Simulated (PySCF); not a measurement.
# Two-component Hartree-Fock for Rf⁷³⁺ (rutherfordium, charge +73)

Start: [Ar] 3d10 4s2 4p1; 4p1/2 filled at m_j = +1/2. Calculated with PySCF 2.14 in an uncontracted even-tempered set (15 s from 16 bohr⁻², ratio 2.8; 14 p from 20 bohr⁻², ratio 2.8; 8 d from 36 bohr⁻², ratio 2.8; 4 f from 80 bohr⁻², ratio 3): generalised Hartree-Fock with the X2C-1e Hamiltonian and a Gaussian nucleus; one run each with spin-orbit coupling (SO) switched off, then screened by Boettger's factors.

```tsv
spinor shell	electrons	ε, spin-free (eV)	ε, screened SO (eV)	weight of nominal j (screened SO)	rms radius, screened SO (bohr)
1s1/2	2	-163068.6	-162885.0	1.000	0.0125
2s1/2	2	-36257.1	-36196.5	1.000	0.0507
2p1/2	2	-29754.2	-35225.5	1.000	0.0419
2p3/2	4	-29754.2	-28013.8	1.000	0.0531
3s1/2	2	-13030.8	-13009.5	1.000	0.129
3p1/2	2	-11228.6	-12584.3	1.000	0.121
3p3/2	4	-11228.6	-10775.9	1.000	0.141
3d3/2	4	-9964.6	-10162.5	1.000	0.121
3d5/2	6	-9964.6	-9819.6	1.000	0.126
4s1/2	2	-6348.1	-6341.9	1.000	0.266
4p1/2	1	-5723.3	-6185.4	1.000	0.256
```

```csv
quantity,spin-free,screened SO
E (hartree),-33342.86182,-33555.80114
M_J,1/2,1/2
⟨J²⟩,1.162,0.750
⟨L²⟩,2.001,2.252
⟨S²⟩,0.750,1.001
```

Each row is a mean over spinors that exchange with the open shell spreads, by up to 12.932 eV (3p1/2).

Breit and QED terms are absent; they matter most for the inner s and p1/2 levels.

Densities and radii are taken from the X2C orbitals without a picture-change correction, which distorts them close to the nucleus.

Without spin-orbit coupling the j labels of p, d and f shells carry no meaning; the spin-free column gives the mean over the occupied spinors of each nl shell, and its ⟨J²⟩ belongs to a mixture of degenerate components.
